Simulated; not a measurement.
Values are calculated unless marked as measured or tabulated.
Question: These are the eigenvalues of the occupied orbitals of an atom or ion with whole-number occupations (hartree). Code: a radial shooting solver on a logarithmic mesh with Libxc functionals. Model: scalar-relativistic Kohn-Sham, LDA (Slater exchange, Perdew-Wang correlation), spin-polarised, spherical densities, finite nucleus; Fermi nuclear charge, rms radius of each element as measured or else 0.836 A^(1/3) + 0.57 fm.

| orbital | eigenvalue |
|---|---|
| 1s down | -4605.427 |
| 1s up | -4605.427 |
| 2s up | -872.2892 |
| 2s down | -872.2878 |
| 2p up | -717.2417 |
| 2p down | -717.2404 |
| 3s up | -222.8370 |
| 3s down | -222.8131 |
| 3p up | -180.1114 |
| 3p down | -180.0867 |
| 3d up | -144.6692 |
| 3d down | -144.6492 |
| 4s up | -58.10944 |
| 4s down | -58.09166 |
| 4p up | -44.15973 |
| 4p down | -44.14325 |
| 4d up | -30.70468 |
| 4d down | -30.68658 |
| 4f up | -16.66845 |
| 4f down | -16.64311 |
| 5s up | -13.43814 |
| 5s down | -13.35816 |
| 5p up | -9.04341 |
| 5p down | -8.94294 |
| 5d up | -4.57899 |
| 5d down | -4.46015 |
| 6s up | -2.32029 |
| 6s down | -2.20662 |
| 6p up | -1.25395 |
| 6p down | -1.16885 |
| 5f up | -0.55501 |
| 7s up | -0.39679 |
| 7s down | -0.38080 |

Which element is it, and in what charge state? The configuration may be excited. Open shells, if any, are filled with parallel spins first.

Answer: Z = 95, americium, charge +1: Am+ in [Rn] 5f6 7s2. The list shows which subshells hold electrons but not how many an open one holds; the 1s level, -4605.4 hartree, gives Z - s = 96.0 by -(Z - s)^2/2, which with screening and relativity narrows Z to a few neighbours, and the depths of the outer levels then fix element, charge and occupations together.

The calculation behind this took 0.36 s of wall time on one thread (processor not recorded).
